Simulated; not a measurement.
A nudged elastic band was laid between two geometries of AlClFH$_{5}$OSi (10 atoms, charge 0, multiplicity 1).

Level of theory: RKS PBE0-D4/6-31G*.

```json
{
  "movable images": "7",
  "climbing image": "yes",
  "spring": "5.0 eV/Å²",
  "optimiser": "quadratic models (default)",
  "start path": "through a guess of the saddle point",
  "force threshold": "0.03 eV/Å",
  "iteration limit": "56",
  "end points": "relaxed"
}
```

Image 0:

```xyz
10
Properties=species:S:1:pos:R:3
Al -0.281 0.034 0.043
Cl -0.140 -0.409 2.165
O 0.956 -0.616 -0.918
Si 2.371 -1.375 -1.251
H 2.116 -2.690 -1.901
H 3.190 -0.540 -2.174
H 3.163 -1.612 -0.009
H -1.710 0.350 -0.526
F 0.450 1.825 0.560
H 0.518 1.627 1.500
```

Image 8:

```xyz
10
Properties=species:S:1:pos:R:3
Al -0.193 0.400 -0.281
Cl 0.051 -0.035 2.301
O 1.002 -0.614 -0.924
Si 2.384 -1.415 -1.276
H 2.073 -2.701 -1.962
H 3.256 -0.603 -2.172
H 3.150 -1.723 -0.033
H -1.723 0.131 -0.519
F 0.271 1.939 0.200
H 0.360 1.214 2.158
```

(1) Which bonds break or form, and what moves?

(2) Give the energies along the band, and the barrier.

(3) What is the geometry of the highest image?

(4) What are the harmonic wavenumbers there?

## Answers

(1) Bonds broken: F9–H10. Bonds formed: Cl2–H10.

(2) The forces met the threshold. The highest image is number 5 of 0 to 8, 0.240 eV above the first end and 0.110 eV above the last; the last end lies 0.129 eV above the first. A vibrational analysis at the climbing image gives one clearly imaginary mode, 556i cm⁻¹: a first-order saddle point. The orbitals stay closed-shell, which can raise the energy where a bond breaks towards radicals; this wasn't checked here.

| image | path coordinate (Å) | energy (eV) | F9–H10 (Å) | Cl2–H10 (Å) |
| --- | --- | --- | --- | --- |
| 0 | 0.00 | 0.000 | 0.96 | 2.24 |
| 1 | 0.27 | 0.000 | 0.96 | 2.24 |
| 2 | 0.54 | 0.001 | 0.96 | 2.23 |
| 3 | 0.82 | 0.014 | 0.98 | 2.07 |
| 4 | 1.09 | 0.112 | 1.05 | 1.76 |
| 5 | 1.36 | 0.240 | 1.27 | 1.48 |
| 6 | 1.70 | 0.154 | 1.68 | 1.33 |
| 7 | 2.04 | 0.131 | 2.05 | 1.30 |
| 8 | 2.39 | 0.129 | 2.09 | 1.30 |

(3) 
```xyz
10
Properties=species:S:1:pos:R:3
Al -0.147 0.283 -0.071
Cl -0.018 -0.025 2.286
O 1.206 -0.416 -0.800
Si 2.415 -1.410 -1.286
H 1.862 -2.631 -1.937
H 3.288 -0.706 -2.267
H 3.248 -1.833 -0.125
H -1.627 0.106 -0.561
F 0.210 1.913 0.565
H 0.194 1.314 1.687
```

(4) 556i, 12, 30, 40, 156, 215, 335, 497, 540, 597, 657, 736, 738, 806, 876, 958, 960, 1010, 1143, 1495, 2032, 2252, 2253, 2262 cm⁻¹.

The run took 18 min on 2 threads of Arm Neoverse N1, with other jobs on the host, peak memory 0.23 GiB.
